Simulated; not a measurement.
All-electron atom: Bk95+ in [He].

Method: scalar-relativistic Kohn-Sham, PBEsol, spin-polarised, spherical densities, finite nucleus; Fermi nuclear charge, rms radius 5.82 fm (estimated from 0.836 A^(1/3) + 0.57 fm); computed with a radial shooting solver on a logarithmic mesh with Libxc functionals.

Energy parts (eV):
part                      energy
total                 -297258.33
kinetic                416341.74
electron-nucleus      -715772.80
Hartree                  4184.19
exchange-correlation    -2011.46

Orbitals (lengths in bohr, moments of r in powers of bohr):
orbital  occ.  eigenvalue (eV)      <r^2>      <r^4>
1s          2        -146822.6  0.0002225  1.436e-07

The highest occupied level is 1s at -146823 eV. For comparison, the ionisation energy in NIST's Atomic Spectra Database is 146917 eV (theoretical). In exact Kohn-Sham theory the highest level is minus the ionisation energy, but local and semilocal functionals leave it too shallow, through self-interaction and a potential that decays too fast; potentials with the right tail come closer.

Beside tabulated values, note that scalar-relativistic runs lack spin-orbit coupling.

Timing: the calculation behind this took 0.04 s of wall time on one thread (processor not recorded).
